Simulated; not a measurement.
The gradient vanishes at this geometry of C4H5Si, reached from a start meant as C4H5Si (point group Cs).

```xyz
10

C      0.7998    -1.0810    -0.1431
C     -0.4236    -1.4796    -0.4725
C      1.1598     0.2932     0.2894
C     -0.0984     1.1491     0.2892
Si    -1.3768     0.1031    -0.2230
H     -0.7380    -2.4711    -0.7948
H     -2.8356     0.3330    -0.4270
H     -0.0526     2.1964     0.5777
H      1.9350     0.7022    -0.3861
H      1.6304     0.2546     1.2902
```
Charge 0, spin multiplicity 2.

Q: Minimum or saddle, according to PBE/def2-TZVP, unrestricted?

A: Minimum. Vibrational wavenumbers (cm⁻¹): 273, 323, 368, 460, 591, 617, 650, 693, 772, 839, 880, 912, 961, 1063, 1085, 1112, 1230, 1355, 1558, 2184, 2933, 2954, 3140, 3163. Another start of this set ends 12.6 kcal/mol lower at this level (the intended structure, SMILES [C]1=CC=C[SiH2]1; Cs). At this point <S²> = 0.76.
